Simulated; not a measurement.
Reactions of Cl$_{2}$H$_{4}$OSi$_{2}$ (`O[Si]([SiH3])(Cl)Cl`).

Calculated with an electronic-structure code (gas phase, PBE0-D4/def2-TZVP geometries, no zero-point term in ΔE). CBS: MP2 limit from def2 TZ/QZ plus the TZ coupled-cluster correction, frozen cores. This one scheme is used for every species. Double bonds are as drawn, so ΔE can hold a change between cis and trans. Functionals use def2-TZVPP. Elements past krypton have def2 core potentials. For Br, Ge, In, Sn outer-core shells are correlated without core-valence functions, which leaves a few kJ/mol of doubt a bond. Scalar relativity is left out up to krypton. Each species was taken in one conformer, which may not be the lowest.

| reaction | HF/CBS(def2) (kJ/mol) | CCSD/CBS(def2) (kJ/mol) | B2PLYP (kJ/mol) |
| --- | --- | --- | --- |
| `O[Si]([SiH3])(Cl)Cl` + `[OH][In]([Cl])[Cl]` → `[SiH3][O][In]([Cl])[Cl]` + `O[SiH](Cl)Cl` | -135 | -106 | -104 |
| `O[Si]([SiH3])(Cl)Cl` + `F[SiH]1[CH2][GeH2]1` → `O[Si](F)([SiH3])Cl` + `Cl[SiH]1[CH2][GeH2]1` | -19 | -17 | -17 |
| `O[Si]([SiH3])(Cl)Cl` + `[OH][Sn][OH]` → `[OH][Sn][O][SiH3]` + `O[SiH](Cl)Cl` | -138 | -111 | -112 |
| `O[Si]([SiH3])(Cl)Cl` + `O[Si@H]1O[C@H]1F` → `F[C@H]1O[Si@H]1[SiH3]` + `O[Si](O)(Cl)Cl` | 0 | 0 | 0 |
| `O[Si]([SiH3])(Cl)Cl` + `C[SiH2]Cl` → `[SiH3]C[SiH2]Cl` + `O[SiH](Cl)Cl` | -11 | -5 | -3 |
| `O[Si]([SiH3])(Cl)Cl` + `ClC1=C(Br)C1` → `[SiH3]C1=C(Br)C1` + `O[Si](Cl)(Cl)Cl` | -203 | -190 | -184 |
| `O[Si]([SiH3])(Cl)Cl` + `[SH][SnH3]` → `[SiH3][S][SnH3]` + `O[SiH](Cl)Cl` | -73 | -67 | -65 |
| `O[Si]([SiH3])(Cl)Cl` + `C=N[SiH2]Br` → `O[Si]([SiH3])(Cl)Br` + `C=N[SiH2]Cl` | -7 | -10 | -10 |
| `O[Si]([SiH3])(Cl)Cl` + `C=NCO[SiH3]` → `O[Si](Cl)(Cl)O[SiH3]` + `C=NC[SiH3]` | -202 | -193 | -187 |
| `O[Si]([SiH3])(Cl)Cl` + `C/C=C/CF` → `O[Si](F)(Cl)Cl` + `C/C=C\C[SiH3]` | -223 | -225 | -219 |

(1) Give the CCSD(T)/CBS values in the same order. (Estimate.)

Largest T1 diagnostic: 0.018, for `[OH][Sn][OH]`.

Answers

(1) Computed: -102, -17, -108, -1, -4, -187, -67, -10, -190, -225 kJ/mol.

Wall times of runs on species here (5 to 15 atoms): PBE0-D4/def2-TZVPP single point (28 runs), 1 to 13 s each on 2 to 4 threads, plus one NVIDIA H100 GPU for one of the runs; PBE0-D4/def2-TZVP vibrational analysis (20 runs), 25 s to 4.7 min each on 2 to 4 threads. They ran on various AMD EPYC, Arm Neoverse and Intel Xeon processors (where recorded). Some hosts and some GPUs were shared with other jobs. The program was a development build.
